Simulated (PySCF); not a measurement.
SMILES [In]([NH]C)([NH]C)[CH3] (GFN2-xTB optimised geometry):

```
17

In    -0.810     0.447     0.000
C     -1.993     2.349     0.000
H     -3.021     2.124     0.270
H     -1.957     2.825    -0.977
H     -1.550     3.007     0.744
N      1.284     0.447     0.000
C      2.002     1.582    -0.557
H      1.677    -0.413    -0.376
H      2.075     1.572    -1.653
H      3.021     1.606    -0.154
H      1.498     2.502    -0.254
N     -1.612    -1.309     0.807
C     -0.757    -2.481     0.919
H     -2.486    -1.575     0.362
H     -0.590    -3.007    -0.032
H     -1.203    -3.193     1.622
H      0.209    -2.167     1.318
```

Method: PBE0/def2-SVP, def2 effective core potentials past Kr in PySCF.

**Question.** What are the frontier orbital energies and the dipole moment?

**Answer.** HOMO-2 -7.65 eV, HOMO-1 -6.30 eV, HOMO -5.75 eV, LUMO -0.99 eV, LUMO+1 0.49 eV; dipole moment 2.07 D.

On the same geometry PBE/def2-SVP, def2 effective core potentials past Kr (PySCF 2.14.0) gives HOMO-2 -6.40 eV, HOMO-1 -5.01 eV, HOMO -4.46 eV, LUMO -1.66 eV, LUMO+1 -0.36 eV; dipole moment 1.76 D.
